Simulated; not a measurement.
Consider the ligand exchange at the Si–C bond: `BC[SiH]1CC1` + CH₃SH → `CS[SiH]1CC1` + `BC`.

Computed with an electronic-structure code on PBE0-D4/def2-TZVP structures; ΔE is electronic, products minus reactants. CCSD(T)/CBS is the MP2 limit (def2-TZVPP, def2-QZVPP) plus CCSD(T) − MP2 in def2-TZVPP, frozen cores. This one scheme is used for every species. Functionals use def2-TZVPP. One conformer a species, not always the lowest.

`BC[SiH]1CC1`:

Z-matrix (Å, degrees):
```
Si
C 1 1.887
B 1 2.450 2 38.8
C 1 1.847 2 122.0 3 99.4
C 1 1.871 2 119.7 3 42.2
H 1 1.477 2 115.3 3 -103.0
H 2 1.089 1 110.2 3 -120.9
H 2 1.091 1 105.3 3 118.4
H 3 1.196 1 114.2 2 111.2
H 3 1.199 1 102.1 2 -119.0
H 4 1.085 1 118.6 2 5.3
H 4 1.085 1 118.1 2 148.0
H 5 1.083 1 120.9 2 0.8
H 5 1.085 1 117.1 2 -143.8
```

CH₃SH:

Cartesian coordinates in Å:
```
C 0.239 -0.029 0.429
S -0.897 0.706 -0.768
H -0.085 -1.026 0.726
H 0.217 0.619 1.305
H 1.258 -0.061 0.045
H -0.732 -0.208 -1.737
```

`CS[SiH]1CC1`:

Cartesian coordinates in Å:
```
C 1.765 -0.864 -1.623
S 0.668 0.587 -1.599
Si -0.771 -0.047 -0.194
C -1.462 1.216 0.953
C -0.491 0.208 1.612
H 2.216 -1.026 -0.645
H 1.229 -1.757 -1.941
H 2.549 -0.648 -2.348
H -1.618 -1.185 -0.617
H -2.503 1.151 1.250
H -1.109 2.240 0.881
H 0.458 0.613 1.948
H -0.930 -0.487 2.321
```

`BC`:

Z-matrix (Å, degrees):
```
C
B 1 1.548
H 1 1.091 2 115.2
H 1 1.105 2 103.3 3 -114.8
H 1 1.091 2 115.2 3 130.4
H 2 1.199 1 120.9 3 -157.0
H 2 1.199 1 120.9 3 26.7
```

| level | ΔE (kJ/mol) | difference from CCSD(T)/CBS |
| --- | --- | --- |
| PBE-D4 | -33.5 | 6.7 |
| BLYP-D4 | -40.5 | -0.3 |
| B97M-V | -42.4 | -2.2 |
| r2SCAN0-D4 | -39.3 | 0.9 |
| ωB97M-V | -37.8 | 2.4 |
| B2PLYP | -43.1 | -2.9 |
| PBE-QIDH | -39.4 | 0.8 |
| BLYP | -42.4 | -2.2 |
| r2SCANh | -38.4 | 1.8 |
| BHLYP | -47.5 | -7.3 |
| CAM-B3LYP | -42.7 | -2.5 |
| RPA@PBE/def2-TZVPP | -36.2 | 4.0 |
| CCSD(T)/def2-SVP | -37.2 | 3.0 |
| MP2/def2-TZVPP | -40.2 | 0.0 |
| HF/CBS(def2) | -58.3 | -18.1 |
| CCSD/CBS(def2) | -42.8 | -2.6 |
| CCSD(T)/CBS | -40.2 | 0 |

Largest T1 diagnostic among the species: 0.012.

In def2-TZVPP, CCSD(T) changes the Hartree–Fock value by +21.1 kJ/mol (the triples alone add +2.6 kJ/mol) and MP2 changes it by +18.7 kJ/mol. From PBE to PBE0 (25 % exact exchange), in def2-TZVPP and without D4, ΔE moves by −3.4 kJ/mol. Leaving LDA and LC-ωPBE aside and taking each functional with its dispersion term where it has one, the values, not all of them listed here, spread over 14.2 kJ/mol, from BHLYP-D4 to PBE-D4. LDA lies +11.4 kJ/mol from PBE without D4.

CCSD(T)/CBS has its own doubt, a few kJ/mol and more with outer-core shells, so smaller differences from it don't rank the levels.

Wall-clock times of runs on species here (6 to 14 atoms): PBE-D4/def2-TZVPP single point (4 runs), 0.4 to 4 s each; BLYP-D4/def2-TZVPP single point (4 runs), 0.3 to 3.2 s each; CCSD(T)/def2-SVP single point (4 runs), 0.2 to 6 s each; wB97M-V/def2-TZVPP single point (4 runs), 1.1 to 14 s each; PBE0-D4/def2-TZVP relaxation (4 runs), 2.7 to 67 s each; PBE0-D4/def2-TZVP vibrational analysis (4 runs), 7.5 s to 4.2 min each. They ran on 2 to 4 threads of various AMD EPYC, Arm Neoverse and Intel Xeon processors (where recorded). Some hosts were shared with other jobs. The program was a development build.
